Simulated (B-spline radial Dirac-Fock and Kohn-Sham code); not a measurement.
**Compton profile of Bh³²⁺**

System: Bh³²⁺ in the configuration 1s2 2s2 2p6 3s2 3p6 3d10 4s2 4p6 4d10 4f14 5s2 5p6 5d7 (predicted ground configuration).

Input of the calculation (task.json; shells as n, l, electrons):

```json
{"items": [{
  "Z": 107,
  "q": 32,
  "cfg": [[1, 0, 2], [2, 0, 2], [2, 1, 6], [3, 0, 2], [3, 1, 6], [3, 2, 10], [4, 0, 2], [4, 1, 6], [4, 2, 10], [4, 3, 14], [5, 0, 2], [5, 1, 6], [5, 2, 7]],
  "A": 270,
  "rrms": 5.9733,
  "do": ["scatter"],
  "s": [0.0, 0.05, 0.1, 0.15, 0.2, 0.25, 0.3, 0.35, 0.4, 0.45, 0.5, 0.6, 0.7, 0.8, 0.9, 1.0, 1.1, 1.2, 1.4, 1.6, 1.8, 2.0, 2.5, 3.0, 3.5, 4.0, 5.0, 6.0],
  "pz": [0, 0.1, 0.13, 0.18, 0.25, 0.33, 0.45, 0.6, 0.82, 1.1, 1.5, 2.0, 2.7, 3.6, 4.9, 6.6, 9.0, 12.0, 16.0, 22.0, 30.0],
  "hv_scatter": [2000, 5000, 8047.8, 17479.3, 30000, 200000, 500000, 1000000]
}]}
```

Command: `python xray_run.py task.json out`

These are calculated numbers from an atomic code on a B-spline grid; the model is the impulse approximation on Dirac-Fock densities. pz is in atomic units of momentum; subshell profiles are per electron, for a selection of subshells; open shells are spread over both j values by their weights.

| pz | J total | J 3p3/2 | J 4s1/2 | J 4f7/2 | J 5d5/2 |
| --- | --- | --- | --- | --- | --- |
| 0 | 3.720 | 0.0313 | 0.0880 | 0.0360 | 0.0916 |
| 0.45 | 3.709 | 0.0313 | 0.0872 | 0.0360 | 0.0916 |
| 0.6 | 3.700 | 0.0313 | 0.0866 | 0.0360 | 0.0916 |
| 0.82 | 3.681 | 0.0313 | 0.0855 | 0.0360 | 0.0916 |
| 1.1 | 3.649 | 0.0313 | 0.0835 | 0.0360 | 0.0916 |
| 1.5 | 3.585 | 0.0313 | 0.0799 | 0.0360 | 0.0913 |
| 2 | 3.470 | 0.0313 | 0.0741 | 0.0360 | 0.0902 |
| 2.7 | 3.248 | 0.0312 | 0.0645 | 0.0360 | 0.0855 |
| 3.6 | 2.883 | 0.0311 | 0.0509 | 0.0359 | 0.0715 |
| 4.9 | 2.350 | 0.0306 | 0.0328 | 0.0357 | 0.0414 |
| 6.6 | 1.861 | 0.0292 | 0.0172 | 0.0344 | 0.0137 |
| 9 | 1.421 | 0.0258 | 0.0102 | 0.0298 | 0.00700 |
| 12 | 0.9710 | 0.0195 | 0.00966 | 0.0208 | 0.00535 |
| 16 | 0.5937 | 0.0110 | 0.00608 | 0.0103 | 0.00154 |
| 22 | 0.3238 | 0.00354 | 0.00152 | 0.00295 | 0.000586 |
| 30 | 0.1653 | 0.00145 | 0.000974 | 0.000526 | 0.000463 |

J(0) = 3.720. The 5p3/2 subshell gives the largest part, 12 %.

Mean momentum ⟨p⟩ by subshell (a.u.): 1s1/2 155, 2s1/2 54.8, 2p1/2 70.1, 2p3/2 49.5, 3s1/2 26.1, 3p1/2 31.0, 3p3/2 24.9, 3d3/2 29.8, 3d5/2 28.3, 4s1/2 14.1, 4p1/2 16.0, 4p3/2 13.5, 4d3/2 15.3, 4d5/2 14.7, 4f5/2 16.4, 4f7/2 16.1, 5s1/2 7.99, 5p1/2 8.71, 5p3/2 7.73, 5d3/2 8.37, 5d5/2 8.12.
